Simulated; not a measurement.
Values are calculated unless marked as measured or tabulated.
All-electron atom: the neptunium ion Np80+ in [Ne] 3s2 3p1 (the NIST ground configuration). Code: a radial shooting solver on a logarithmic mesh with Libxc functionals. Model: scalar-relativistic Kohn-Sham, r2SCAN, spin-polarised, spherical densities, finite nucleus; open shells are filled with parallel spins first (spin-orbit coupling, left out, can overturn this in heavy ions); meta-GGA in the generalised Kohn-Sham scheme; Fermi nuclear charge, rms radius 5.7436 fm.

Radial electron density D(r) = 4 pi r^2 rho(r):

| r (bohr) | D(r) (e/bohr) | spin D(r) |
|---|---|---|
| 0.001021 | 23.92 | 0.000282 |
| 0.001267 | 31.40 | 0.000804 |
| 0.00156 | 40.36 | 0.00186 |
| 0.001936 | 51.64 | 0.00411 |
| 0.002403 | 64.93 | 0.00867 |
| 0.002982 | 79.87 | 0.0177 |
| 0.003672 | 95.09 | 0.0345 |
| 0.004557 | 110.4 | 0.0674 |
| 0.005656 | 123.2 | 0.129 |
| 0.006963 | 131.0 | 0.235 |
| 0.008642 | 132.6 | 0.425 |
| 0.01073 | 127.2 | 0.740 |
| 0.01321 | 117.6 | 1.20 |
| 0.01639 | 108.9 | 1.87 |
| 0.02034 | 108.6 | 2.65 |
| 0.02525 | 121.1 | 3.32 |
| 0.03108 | 141.3 | 3.49 |
| 0.03858 | 156.1 | 2.79 |
| 0.04788 | 148.1 | 1.27 |
| 0.05895 | 115.6 | 0.0516 |
| 0.07316 | 73.16 | 0.787 |
| 0.0908 | 45.04 | 4.24 |
| 0.1118 | 35.78 | 8.02 |
| 0.1387 | 29.63 | 8.82 |
| 0.1722 | 17.64 | 5.82 |
| 0.2137 | 6.241 | 2.23 |
| 0.2631 | 1.259 | 0.491 |
| 0.3266 | 0.1136 | 0.0495 |
| 0.4053 | 0.004131 | 0.00204 |

D(r) has 2 maxima, at r = 0.00811, 0.0405 bohr, and minima at 0.0185 bohr, inside which lie 1.94 electrons.

The run behind this needed 0.1 s (wall time) on one thread (processor not recorded).
